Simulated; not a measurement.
All-electron atom: the bohrium ion Bh15+ in [Rn] 5f6. Calculated with a radial shooting solver on a logarithmic mesh with Libxc functionals: Dirac Kohn-Sham, PBE, spin-unpolarised, spherical densities, point nucleus; open shells fill j = l - 1/2 first.

Normalised radial functions P(r) = r R(r) (large component), r in bohr:

| r | 5f7/2 |
|---|---|
| 0.0005426 | 0.0000 |
| 0.0007179 | 0.0000 |
| 0.0009499 | 0.0000 |
| 0.001267 | 0.0000 |
| 0.001676 | 0.0000 |
| 0.002218 | 0.0000 |
| 0.002958 | 0.0000 |
| 0.003914 | 0.0000 |
| 0.005179 | 0.0000 |
| 0.006908 | 0.0001 |
| 0.00914 | 0.0003 |
| 0.01209 | 0.0008 |
| 0.01613 | 0.0022 |
| 0.02134 | 0.0059 |
| 0.02824 | 0.0151 |
| 0.03766 | 0.0373 |
| 0.04983 | 0.0843 |
| 0.06593 | 0.1754 |
| 0.08794 | 0.3336 |
| 0.1164 | 0.5412 |
| 0.154 | 0.7281 |
| 0.2053 | 0.7377 |
| 0.2717 | 0.4067 |
| 0.3595 | -0.2549 |
| 0.4794 | -0.9837 |
| 0.6344 | -1.3242 |
| 0.8394 | -1.1398 |
| 1.119 | -0.6497 |
| 1.481 | -0.2396 |
| 1.96 | -0.0505 |
| 2.614 | -0.0047 |
| 3.459 | -0.0002 |

5f7/2 (empty): eigenvalue -325.56 eV, 1 radial node at r = 0.326 bohr, <r> = 0.727 bohr, 90 % of the charge inside 1.07 bohr.

The calculation behind this took 0.2 s of wall time on one thread (processor not recorded).
